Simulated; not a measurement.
Diphenyliodonium bromide, `[Br-].c1ccc([I+]c2ccccc2)cc1`. Charge 0, multiplicity 3. Geometry PBE-D4/def2-SVP, that of the neutral singlet; atoms count from 1.

```xyz
24

Br   -0.6541    0.9394   -2.1621
C    -1.4011   -4.4952   -1.5342
C    -1.5473   -4.1637   -0.1797
C    -1.0897   -2.9190    0.2958
C    -0.4875   -2.0497   -0.6156
I     0.4443   -0.2617    0.3553
C     0.7047    1.9204    0.8059
C     0.5605    2.2072    2.1645
C     0.8738    3.5091    2.6019
C     1.3066    4.4745    1.6814
C     1.4292    4.1505    0.3193
C     1.1176    2.8572   -0.1365
C    -0.3362   -2.3428   -1.9690
C    -0.7967   -3.5905   -2.4243
H    -1.7686   -5.4645   -1.9041
H    -2.0346   -4.8629    0.5175
H    -1.2063   -2.6501    1.3579
H     0.2166    1.4452    2.8825
H     0.7617    3.7630    3.6675
H     1.5420    5.4931    2.0256
H     1.7708    4.9083   -0.4028
H     1.1716    2.5886   -1.2032
H     0.1024   -1.6037   -2.6563
H    -0.6796   -3.8526   -3.4873
```

In the def2 sets I takes a core potential; there is no spin–orbit coupling. At PBE0-D4/def2-SVP a singlet of charge 0 lies 0.91 eV below the triplet at the same geometry.

(1) Estimate the Mulliken populations from the PBE0/def2-SVP orbitals of the program.

(2) Where does the spin sit?

(3) And the Mayer bond orders between heavy atoms (over 0.3)?

Answers

(1) 
| atom | charge (e) | spin (α − β) |
| --- | --- | --- |
| Br1 | -0.21 | 0.72 |
| C2 | -0.01 | -0.03 |
| C3 | -0.03 | 0.04 |
| C4 | 0.00 | -0.04 |
| C5 | -0.23 | 0.47 |
| I6 | 0.41 | 0.33 |
| C7 | -0.23 | 0.48 |
| C8 | 0.00 | -0.04 |
| C9 | -0.03 | 0.04 |
| C10 | -0.01 | -0.03 |
| C11 | -0.03 | 0.04 |
| C12 | 0.01 | -0.04 |
| C13 | 0.02 | -0.04 |
| C14 | -0.03 | 0.04 |
| H15 | 0.03 | 0.00 |
| H16 | 0.04 | 0.00 |
| H17 | 0.03 | 0.01 |
| H18 | 0.03 | 0.01 |
| H19 | 0.04 | 0.00 |
| H20 | 0.03 | 0.00 |
| H21 | 0.04 | 0.00 |
| H22 | 0.05 | 0.01 |
| H23 | 0.05 | 0.01 |
| H24 | 0.04 | 0.00 |
Mulliken values depend strongly on the basis.

(2) Summed by element: Br 0.72, C 0.89, I 0.33, H 0.06, of 2 unpaired in all. Largest on single atoms: Br1 0.72, C7 0.48, C5 0.47.

(3) Br1–I6 0.38 (3.00 Å); C2–C3 1.41 (1.40 Å); C2–C14 1.39 (1.41 Å); C3–C4 1.41 (1.41 Å); C4–C5 1.41 (1.40 Å); C5–I6 0.62 (2.24 Å); C5–C13 1.42 (1.39 Å); I6–C7 0.61 (2.24 Å); C7–C8 1.41 (1.40 Å); C7–C12 1.43 (1.39 Å); C8–C9 1.41 (1.41 Å); C9–C10 1.41 (1.40 Å); C10–C11 1.40 (1.41 Å); C11–C12 1.41 (1.41 Å); C13–C14 1.41 (1.41 Å).
